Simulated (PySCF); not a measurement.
## cis-Ti(SMe2)2F4: computed shieldings and shifts

cis-Ti(SMe2)2F4, C4H12F4S2Ti.

Geometry:
```tsv
atom	x (Å)	y (Å)	z (Å)
Ti1	-0.734	0.023	-0.721
S2	-0.655	-0.032	1.972
C3	-1.759	-1.431	2.242
C4	-1.754	1.356	2.305
H5	-2.666	-1.306	1.635
H6	-2.003	-1.532	3.309
H7	-1.216	-2.318	1.891
H8	-2.660	1.264	1.690
H9	-2.002	1.406	3.373
H10	-1.207	2.258	1.999
F11	-0.529	0.047	-2.468
S12	1.962	-0.004	-0.663
C13	2.276	1.415	-1.728
C14	2.243	-1.373	-1.801
H15	1.661	1.340	-2.635
H16	3.344	1.484	-1.977
H17	1.963	2.299	-1.156
H18	1.630	-1.234	-2.703
H19	3.309	-1.455	-2.054
H20	1.905	-2.277	-1.278
F21	-2.479	0.032	-0.499
F22	-0.374	1.735	-0.347
F23	-0.397	-1.707	-0.408
```

GIAO calculations in PySCF 2.14.0 with density-fitted response routines on the PBE0-D3(BJ)/def2-SVP structure: isolated species, non-relativistic, equivalent atoms averaged; basis pcSseg-1 (pcSseg-2 on Ti).

(1) Give the isotropic shieldings (ppm) with B3LYP, PBE, PBE0.

(2) And the chemical shifts, against references computed in the same way?

(3) Which part of the shielding of Ti1 depends on the functional?

Results:

(1) 
```json
{"atoms": "Ti1", "environment": "Ti bonded to 4 F, 2 S", "B3LYP": "-21", "PBE": "-139", "PBE0": "36"}
{"atoms": "S2/S12", "environment": "sulfur bonded to 2 C, Ti", "B3LYP": "513", "PBE": "511", "PBE0": "548"}
{"atoms": "F11/F21", "environment": "fluorine bonded to Ti", "B3LYP": "-117.5", "PBE": "-130.0", "PBE0": "-105.6"}
{"atoms": "F22/F23", "environment": "fluorine bonded to Ti", "B3LYP": "-67.9", "PBE": "-96.6", "PBE0": "-55.4"}
{"atoms": "C3/C4/C13/C14", "environment": "carbon bonded to S, 3 H", "B3LYP": "154.2", "PBE": "154.5", "PBE0": "160.6"}
{"atoms": "H5/H6/H7/H8/H9/H10/H15/H16/H17/H18/H19/H20", "environment": "hydrogen on a carbon bonded to S", "B3LYP": "29.12", "PBE": "28.93", "PBE0": "29.02"}
{"atoms": "HOMO–LUMO gap (eV)", "environment": "–", "B3LYP": "4.87", "PBE": "3.20", "PBE0": "5.41"}
```

(2) 
| atoms | nucleus, reference | B3LYP | PBE | PBE0 |
| --- | --- | --- | --- | --- |
| Ti1 | 49Ti, TiCl4 | -980 | -848 | -976 |
| S2/S12 | 33S, CS2 | -28 | -20 | -52 |
| F11/F21 | 19F, CFCl3 | 289.4 | 274.8 | 282.8 |
| F22/F23 | 19F, CFCl3 | 239.8 | 241.3 | 232.6 |
| C3/C4/C13/C14 | 13C, TMS | 25.0 | 25.5 | 23.8 |
| H5/H6/H7/H8/H9/H10/H15/H16/H17/H18/H19/H20 | 1H, TMS | 2.26 | 2.27 | 2.25 |

(3) Diamagnetic: B3LYP 1610, PBE 1612, PBE0 1609 ppm; paramagnetic: B3LYP -1631, PBE -1751, PBE0 -1574 ppm. The diamagnetic part, set mainly by inner electrons, hardly moves; the paramagnetic part goes with low-lying magnetically allowed excitations and carries the spread.

Unscaled 19F shifts against computed CFCl3 carry errors that often reach 10 to 50 ppm.

Wall-clock times with 23 atoms in the input: B3LYP/pcSseg-1 Ti:pcSseg-2 NMR shielding, 45 s; PBE/pcSseg-1 Ti:pcSseg-2 NMR shielding, 51 s; PBE0/pcSseg-1 Ti:pcSseg-2 NMR shielding, 65 s. They ran on 2 threads of Intel Xeon 6975P-C. Each time covers all that its run computed. The hosts were shared with other jobs, which can slow a run.
